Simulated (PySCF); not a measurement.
## Mayer bond orders and bond lengths

Compound: (CF3)3COH, C4HF9O.
Atom-mapped SMILES: `[OH:1][C:2]([C:3]([F:4])([F:5])[F:6])([C:7]([F:8])([F:9])[F:10])[C:11]([F:12])([F:13])[F:14]` (hydrogens: H15 on O1)

Cartesian coordinates in Å at the PBE0-D3(BJ)/def2-SVP level; atoms count from 1:
```xyz
15
C4HF9O angstrom
O     -0.2383   -0.2248   -1.6192
C     -0.0038   -0.0164   -0.2756
C     -1.0188    1.0239    0.2786
F     -0.6797    1.4668    1.4793
F     -1.1180    2.0519   -0.5458
F     -2.2257    0.4552    0.3613
C     -0.1377   -1.3629    0.4932
F     -0.3001   -1.1866    1.7944
F     -1.2045   -2.0149    0.0195
F      0.9212   -2.1326    0.2988
C      1.4451    0.5250   -0.1675
F      1.8624    0.4804    1.0936
F      1.5050    1.7826   -0.5834
F      2.2617   -0.1968   -0.9123
H     -1.0843   -0.6807   -1.7187
```

Bond orders from the PBE0/pcSseg-1 density (PySCF). One conformer (not necessarily the lowest) at the PBE0-D3(BJ)/def2-SVP geometry, without solvent, vibrations or thermal averaging.

(1) Where do the orders between heavy atoms depart from those drawn in the SMILES?

(2) Give the Mayer order of every bond between heavy atoms, beside its length.

Answers

(1) The largest departure is 0.137, at C2–C3 (drawn single, 0.863). Drawn single, order below 0.88: C2–C3 (0.863), C2–C7 (0.869) and C2–C11 (0.875).

(2) 
| bond | drawn as | length (Å) | Mayer order |
| --- | --- | --- | --- |
| O1–C2 | single | 1.380 | 0.979 |
| C2–C3 | single | 1.555 | 0.863 |
| C3–F4 | single | 1.324 | 1.035 |
| C3–F5 | single | 1.322 | 1.045 |
| C3–F6 | single | 1.337 | 0.997 |
| C2–C7 | single | 1.556 | 0.869 |
| C7–F8 | single | 1.323 | 1.039 |
| C7–F9 | single | 1.337 | 0.989 |
| C7–F10 | single | 1.323 | 1.033 |
| C2–C11 | single | 1.551 | 0.875 |
| C11–F12 | single | 1.329 | 1.022 |
| C11–F13 | single | 1.326 | 1.031 |
| C11–F14 | single | 1.320 | 1.045 |

By pair of heavy elements: C–C: all 3 within 0.02 of one another (0.863 to 0.875). C–F: lowest C7–F9 (0.989, 1.337 Å), highest C3–F5 and C11–F14 (1.045, 1.322 Å). Bonds named together lie within 0.004.

**Question.** And the bonds to hydrogen?

**Answer.** H–O: 0.93 (1 bond).

**Question.** Sum the orders of all bonds at each heavy atom with more than one neighbour and set the sums beside the valence in the SMILES.

**Answer.** O1 1.912 (drawn 2), C2 3.586 (drawn 4), C3 3.940 (drawn 4), C7 3.930 (drawn 4), C11 3.973 (drawn 4). Orders between atoms that aren't bonded are not in these sums.

The Mayer order sums products of elements of PS (density times overlap matrix) between the two atoms' basis functions, so it depends on the basis set.

Run time: the PBE0/pcSseg-1 NMR shielding run behind this (15 atoms in its input) needed 28 s (wall time) on 2 threads of Intel Xeon 6975P-C, with a peak memory of 1.9 GiB. The host was shared with other jobs, which can slow a run.
